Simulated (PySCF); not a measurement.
A species of formula C4H13GeN has this rotational fingerprint, computed with PBE0-D3(BJ)/def2-SVP geometry optimisation, gas phase (PySCF):

```
Rotational constants : A = 2831, B = 1801, C = 1783 MHz
Dipole components    : |μa| = 0.20 D, |μb| = 0.09 D, |μc| = 0.62 D
Inertial defect      : -175.66 u·Å²
κ                    : -0.97
```

**Question.** Which candidate fits, each taken in the one conformer that was computed?
A. GeHMe2(NMe2) (`C[N](C)[GeH]([CH3])[CH3]`)
B. GeH2Me(NMeEt), `[H][Ge]([H])([CH3])[N](C)CC`
C. `C[NH][Ge]([CH3])([CH3])[CH3]` (GeMe3(NHMe))
D. GeH2Me(NHiPr), `[CH3][GeH2][NH]C(C)C`

**Answer.** C. It is C[NH][Ge]([CH3])([CH3])[CH3]. The candidates at the same level (rigid rotor, commonest isotopes):

```csv
SMILES,A (MHz),B (MHz),C (MHz),μa (D),μb (D),μc (D),Δ (u·Å²),point group,rotor
[H][Ge]([CH3])([CH3])[N](C)C,3158,1787,1510,0.39,0.03,0.70,-108.15,C1,asymmetric top
[H][Ge]([H])([CH3])[NH]C(C)C,4782,1221,1130,0.00,0.90,0.07,-72.49,C1,near-prolate asymmetric top
C[NH][Ge]([CH3])([CH3])[CH3],2831,1801,1783,0.20,0.09,0.62,-175.66,–,–
[H][Ge]([H])([CH3])[N](C)CC,4159,1420,1181,0.13,0.47,0.13,-49.29,C1,asymmetric top
```

`[H][Ge]([H])([CH3])[N](C)CC` has A 47 % too high; `[H][Ge]([H])([CH3])[NH]C(C)C` has A 69 % too high; `[H][Ge]([CH3])([CH3])[N](C)C` has C 15 % too low. No structure here is proved a minimum.

Time and hardware: 4 timed runs behind this (PBE0-D3(BJ)/def2-SVP geometry optimisation; inputs of 19 atoms) needed 98 s to 4.2 min of wall time each, on one thread of various AMD EPYC, Arm Neoverse and Intel Xeon processors. The hosts were shared with other jobs, which can slow a run.
